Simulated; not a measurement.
Ionisation ladder of cadmium, from Cd22+ to Cd43+. Each ion is in the ground configuration listed by NIST, and IE = E(next ion) - E(this ion). Calculated with a radial shooting solver on a logarithmic mesh with Libxc functionals: scalar-relativistic Kohn-Sham, BLYP, spin-polarised, spherical densities, finite nucleus; open shells are filled with parallel spins first (spin-orbit coupling, left out, can overturn this in heavy ions); Fermi nuclear charge, rms radius 4.6087 fm.

| species | configuration | E (hartree) | IE, Delta-SCF (eV) | -e(HOMO) (eV) | HOMO | IE, NIST (eV) | kind | error (eV) |
|---|---|---|---|---|---|---|---|---|
| Cd22+ | [Ar] 3d8 | -5353.59597 | 1098.4 | 1065.0 | 3d down | 1095 | theory | +3.4 |
| Cd23+ | [Ar] 3d7 | -5313.22870 | 1166.8 | 1132.8 | 3d down | 1167 | theory | -0.2 |
| Cd24+ | [Ar] 3d6 | -5270.34833 | 1236.3 | 1201.7 | 3d down | 1237 | theory | -0.7 |
| Cd25+ | [Ar] 3d5 | -5224.91400 | 1327.7 | 1291.3 | 3d up | 1320 | theory | +7.7 |
| Cd26+ | [Ar] 3d4 | -5176.12325 | 1401.8 | 1364.9 | 3d up | 1401 | theory | +0.8 |
| Cd27+ | [Ar] 3d3 | -5124.60705 | 1477.2 | 1439.7 | 3d up | 1477 | theory | +0.2 |
| Cd28+ | [Ar] 3d2 | -5070.32075 | 1553.7 | 1515.6 | 3d up | 1558 | theory | -4.3 |
| Cd29+ | [Ar] 3d1 | -5013.22347 | 1631.2 | 1592.7 | 3d up | 1635 | theory | -3.8 |
| Cd30+ | [Ar] | -4953.27958 | 1870.0 | 1835.9 | 3p | 1852 | semi-emp. | +18.0 |
| Cd31+ | [Ne] 3s2 3p5 | -4884.56009 | 1939.2 | 1905.2 | 3p down | 1918 | semi-emp. | +21.3 |
| Cd32+ | [Ne] 3s2 3p4 | -4813.29535 | 2007.9 | 1974.3 | 3p down | 1998 | semi-emp. | +9.9 |
| Cd33+ | [Ne] 3s2 3p3 | -4739.50722 | 2099.1 | 2063.5 | 3p up | 2091 | semi-emp. | +8.1 |
| Cd34+ | [Ne] 3s2 3p2 | -4662.36681 | 2171.3 | 2135.8 | 3p up | 2195 | semi-emp. | -23.7 |
| Cd35+ | [Ne] 3s2 3p1 | -4582.57292 | 2242.6 | 2207.7 | 3p up | 2250 | semi-emp. | -7.4 |
| Cd36+ | [Ne] 3s2 | -4500.16012 | 2427.6 | 2396.6 | 3s | 2427 | semi-emp. | +0.6 |
| Cd37+ | [Ne] 3s1 | -4410.94803 | 2506.0 | 2473.9 | 3s up | 2498.6 | semi-emp. | +7.3 |
| Cd38+ | [Ne] | -4318.85598 | 5901.4 | 5804.0 | 2p | 5839 | semi-emp. | +62.4 |
| Cd39+ | [He] 2s2 2p5 | -4101.98371 | 6099.0 | 6002.0 | 2p down | 6039 | semi-emp. | +60.0 |
| Cd40+ | [He] 2s2 2p4 | -3877.84979 | 6293.9 | 6198.7 | 2p down | 6257 | semi-emp. | +36.9 |
| Cd41+ | [He] 2s2 2p3 | -3646.55171 | 6560.2 | 6457.9 | 2p up | 6460 | semi-emp. | +100.2 |
| Cd42+ | [He] 2s2 2p2 | -3405.46873 | 6767.1 | 6665.2 | 2p up | 6869 | semi-emp. | -101.9 |
| Cd43+ | [He] 2s2 2p1 | -3156.78203 | 6970.7 | 6871.1 | 2p up | 7109 | semi-emp. | -138.3 |

Reference values: NIST Atomic Spectra Database (exp. = measured, semi-emp. = semi-empirical, theory = theoretical value adopted there). The ionisation energy per charge of the ion left behind rises most, in proportion, at Cd38+ ([Ne]), from 65.946 to 151.32 eV. Against the entries that are not theoretical the mean signed error is +0.2 % and the largest -1.9 %. Open shells are spherical and high-spin; term and fine-structure splittings are not resolved.

Cost: 23 timed runs behind this took 0.08 to 0.21 s of wall time each (median 0.16 s), on one thread (processor not recorded).
